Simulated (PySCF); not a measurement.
```xyz
4
charge 1 multiplicity 1, angstrom
Th    0.0000    0.0000   -0.0107
H     1.8018    0.0000    0.8220
H    -0.9009    1.5604    0.8220
H    -0.9009   -1.5604    0.8220
```

These are results of PBE0/[Th Stuttgart RSC 1997 with ECP60, H def2-TZVP], scalar-relativistic core potentials, density fitting, no spin–orbit coupling, PySCF, not measurements.

This geometry of [ThH3]+ is a stationary point at this level.

Problem. What is the point group?

Solution. C3v.

Problem. Is it a minimum?

Solution. Yes: all harmonic wavenumbers are real.

Problem. List the harmonic modes with their infrared intensities.

Solution. 
```json
{"symmetry": "a1", "ω (cm⁻¹)": "406", "IR (km/mol, summed over degenerate members)": "153"}
{"symmetry": "e", "ω (cm⁻¹)": "509", "IR (km/mol, summed over degenerate members)": "98.5"}
{"symmetry": "e", "ω (cm⁻¹)": "1663", "IR (km/mol, summed over degenerate members)": "792"}
{"symmetry": "a1", "ω (cm⁻¹)": "1719", "IR (km/mol, summed over degenerate members)": "94.5"}
```

Problem. Give the ideal-gas entropy at 298.15 K and 1 bar by parts.

Solution. translation 176.9, rotation 65.0, vibration 9.3, spin 0.0; total 251.3 J/(mol K).

In C3v the vibrations span 2a1 + 2e.

Stability towards spin polarisation was not tested. Only a few start shapes were tried, so a lower isomer may exist. No spin–orbit coupling is included, which matters more the heavier the element.

The PySCF run behind this (4 atoms in its input) took 61 s of wall time on 2 threads of Arm Neoverse N1. The host was shared with other jobs.
